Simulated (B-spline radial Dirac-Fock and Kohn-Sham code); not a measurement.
Energy-loss ionisation edge N7 (4f7/2) of Lv

System: atomic livermorium, [Rn] 5f14 6d10 7s2 7p4 (predicted ground configuration). These are calculated numbers from a radial B-spline solver; the model is the first Born approximation with generalised oscillator strengths from a Dirac-Hartree-Slater potential (longitudinal and transverse terms; continuum final states only, so no white lines or fine structure). The edge is taken at 1187.6 eV (orbital energy of the model).

Input of the calculation (task.json; shells as n, l, electrons):

```json
{"items": [{
  "Z": 116,
  "q": 0,
  "cfg": [[1, 0, 2], [2, 0, 2], [2, 1, 6], [3, 0, 2], [3, 1, 6], [3, 2, 10], [4, 0, 2], [4, 1, 6], [4, 2, 10], [4, 3, 14], [5, 0, 2], [5, 1, 6], [5, 2, 10], [5, 3, 14], [6, 0, 2], [6, 1, 6], [6, 2, 10], [7, 0, 2], [7, 1, 4]],
  "A": 293,
  "rrms": 6.1226,
  "do": "eels",
  "beams": [[60, 5], [60, 20], [60, 100], [80, 5], [80, 10], [80, 50], [100, 100], [120, 10], [120, 100], [200, 10], [200, 20], [300, 10], [300, 20], [300, 50]]
}]}
```

Command: `python xray2_run.py task.json out`

Partial cross sections σ(β, Δ) in barn, integrated over a window Δ above the edge and up to the collection semi-angle β, for parallel illumination:

```tsv
E₀ (kV)	β (mrad)	Δ = 25 eV	Δ = 50 eV	Δ = 100 eV	Δ = 200 eV	Δ = 300 eV
60	5	1.65	48.1	314	553	703
60	20	13.6	366	2420	4350	5640
60	100	?	?	?	?	?
80	5	2.11	62.3	408	721	917
80	10	6.23	180	1190	2120	2730
80	50	33.1	653	4270	7840	10300
100	100	49.2	690	4370	8100	10800
120	10	7.26	212	1400	2520	3260
120	100	45.2	630	3990	7400	9860
200	10	8.28	239	1590	2890	3770
200	20	14.5	362	2400	4400	5780
300	10	9.06	256	1710	3120	4080
300	20	15.0	351	2330	4270	5640
300	50	26.5	423	2720	5030	6700
```

Task: Give the row for 60 kV and 100 mrad.

Result: 61.3 b for 25 eV, 894 b for 50 eV, 5680 b for 100 eV, 10500 b for 200 eV, 14000 b for 300 eV.
